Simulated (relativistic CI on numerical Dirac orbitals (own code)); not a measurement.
## Ra20+: q coefficients and field-shift factors

Calculated at this level of theory: Dirac-Coulomb-Breit CI, separate exchange-only KLI orbitals for each configuration, derivatives by finite differences, unscaled Slater integrals, QED left out (own radial code, finite nucleus).

Configurations in the expansion (outside the closed core [Kr] 4d10 4f14): 5s2 5p6, 5s2 5p5 5d, 5s 5p6 5d, 5s2 5p5 5f, 5s 5p6 5f, 5p6 5d2, 5p5 5d3, 5p5 5d2 5f. Double excitations out of closed p, d and f shells are left out; levels of such configurations are missing from the list, as are those of other unlisted configurations, and high levels can miss mixing partners.

With x = (α/α₀)² − 1 an excitation energy changes as ω = ω₀ + qx; K = 2q/ω₀ is the relative enhancement. Terms are leading LS components, so labels can repeat. The field-shift factor is F = δν/δ⟨r²⟩ for the transition from the lowest level.

Lowest level 5s2 5p6 1S_0.

```
           Level  ω₀ (cm⁻¹)  q (cm⁻¹)       K  F (GHz/fm²)
5s2 5p5 5d 3P°_0     674653     26970  0.0799         23.6
5s2 5p5 5d 3P°_1     693407     33750  0.0974         24.1
5s2 5p5 5d 3F°_3     708729     29100  0.0821         22.3
5s2 5p5 5d 3D°_2     714386     29770  0.0833         23.6
5s2 5p5 5d 3F°_4     755755     92120   0.244         26.9
5s2 5p5 5d 1D°_2     767120     92380   0.241         28.6
5s2 5p5 5d 3D°_3     791379     90740   0.229         30.1
5s2 5p5 5d 3D°_1     865666    121600   0.281         14.7
5s2 5p5 5d 3F°_2    1076216    539600       1         -167
5s2 5p5 5d 3P°_2    1143452    603300    1.06         -159
5s2 5p5 5d 3F°_3    1153348    602600    1.04         -160
5s2 5p5 5d 1P°_1    1173227    495200   0.844         -143
  5s 5p6 5d 3D_1    1550000    423100   0.546        -1150
```

At this charge energies of transitions that change n are usually good to better than 1 %, and those within a shell (Δn = 0) to a few per cent.
